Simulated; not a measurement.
The terbium ion Tb4+, 61 electrons, occupied as [Kr] 4d10 4f7 5s2 5p5.5 5f0.5 (fractional occupations, a model configuration).

All-electron calculation, Dirac Kohn-Sham, PBE, spin-unpolarised, spherical densities, finite nucleus; open shells are shared between the two j in proportion to 2j + 1; Fermi nuclear charge, rms radius 5.06 fm. Program: a radial shooting solver on a logarithmic mesh with Libxc functionals.

Energy parts (eV):
total: -318748.22
kinetic: 348570.71
electron-nucleus: -781209.20
Hartree: 120832.97
exchange-correlation: -6942.69

Orbitals (lengths in bohr, moments of r in powers of bohr; <r^-3> diverges for s and p1/2):
1s1/2: occ. 2; eigenvalue (eV) -51852.67; <1/r> 73.09; <r^2> 0.0006317; small-component weight 5.88e-02
2s1/2: occ. 2; eigenvalue (eV) -8639.994; <1/r> 17.47; <r^2> 0.009831; small-component weight 1.30e-02
2p1/2: occ. 2; eigenvalue (eV) -8213.827; <1/r> 17.45; <r^2> 0.007125; small-component weight 1.31e-02
2p3/2: occ. 4; eigenvalue (eV) -7467.353; <1/r> 15.35; <r^-3> 10440; <r^2> 0.008356; small-component weight 1.21e-02
3s1/2: occ. 2; eigenvalue (eV) -1962.944; <1/r> 6.377; <r^2> 0.06539; small-component weight 4.14e-03
3p1/2: occ. 2; eigenvalue (eV) -1777.535; <1/r> 6.292; <r^2> 0.06081; small-component weight 4.08e-03
3p3/2: occ. 4; eigenvalue (eV) -1623.463; <1/r> 5.759; <r^-3> 2230; <r^2> 0.06781; small-component weight 3.81e-03
3d3/2: occ. 4; eigenvalue (eV) -1303.853; <1/r> 5.638; <r^-3> 375.8; <r^2> 0.05396; small-component weight 3.69e-03
3d5/2: occ. 6; eigenvalue (eV) -1270.252; <1/r> 5.506; <r^-3> 332.7; <r^2> 0.05591; small-component weight 3.61e-03
4s1/2: occ. 2; eigenvalue (eV) -435.4254; <1/r> 2.672; <r^2> 0.3292; small-component weight 1.33e-03
4p1/2: occ. 2; eigenvalue (eV) -362.6432; <1/r> 2.566; <r^2> 0.3453; small-component weight 1.25e-03
4p3/2: occ. 4; eigenvalue (eV) -328.0434; <1/r> 2.385; <r^-3> 501.9; <r^2> 0.3830; small-component weight 1.15e-03
4d3/2: occ. 4; eigenvalue (eV) -207.9890; <1/r> 2.171; <r^-3> 72.37; <r^2> 0.4344; small-component weight 9.85e-04
4d5/2: occ. 6; eigenvalue (eV) -201.6815; <1/r> 2.126; <r^-3> 63.18; <r^2> 0.4490; small-component weight 9.59e-04
4f5/2: occ. 3; eigenvalue (eV) -58.6887; <1/r> 1.650; <r^-3> 9.771; <r^2> 0.7461; small-component weight 6.12e-04
4f7/2: occ. 4; eigenvalue (eV) -57.7669; <1/r> 1.633; <r^-3> 9.439; <r^2> 0.7626; small-component weight 6.02e-04
5s1/2: occ. 2; eigenvalue (eV) -96.4795; <1/r> 1.060; <r^2> 1.785; small-component weight 3.06e-04
5p1/2: occ. 1.83333; eigenvalue (eV) -75.2193; <1/r> 0.9566; <r^2> 2.150; small-component weight 2.55e-04
5p3/2: occ. 3.66667; eigenvalue (eV) -69.7775; <1/r> 0.8975; <r^-3> 78.71; <r^2> 2.389; small-component weight 2.32e-04
5d3/2: occ. 0; eigenvalue (eV) -40.4141; <1/r> 0.6845; <r^-3> 7.500; <r^2> 4.002; small-component weight 1.41e-04
5d5/2: occ. 0; eigenvalue (eV) -39.7685; <1/r> 0.6731; <r^-3> 6.550; <r^2> 4.124; small-component weight 1.37e-04
5f5/2: occ. 0.214286; eigenvalue (eV) -18.0517; <1/r> 0.3601; <r^-3> 0.4758; <r^2> 13.81; small-component weight 4.65e-05
5f7/2: occ. 0.285714; eigenvalue (eV) -18.0077; <1/r> 0.3591; <r^-3> 0.4704; <r^2> 13.91; small-component weight 4.65e-05
6s1/2: occ. 0; eigenvalue (eV) -34.0683; <1/r> 0.4646; <r^2> 8.654; small-component weight 7.83e-05

The highest occupied level is 5f7/2 at -18.008 eV. The configuration is held as typed, so some empty levels lie below it. The density falls to 0.001 e/bohr^3 at r = 3.65 bohr. Summed over all electrons, <r^2> = 36.95 bohr^2, which gives a Langevin (diamagnetic) susceptibility term of -29.3 x 10^-6 cm^3/mol. The electron density at the nucleus is 6.868e+05 e/bohr^3.

Cost: the calculation behind this took 0.16 s of wall time on one thread (processor not recorded).
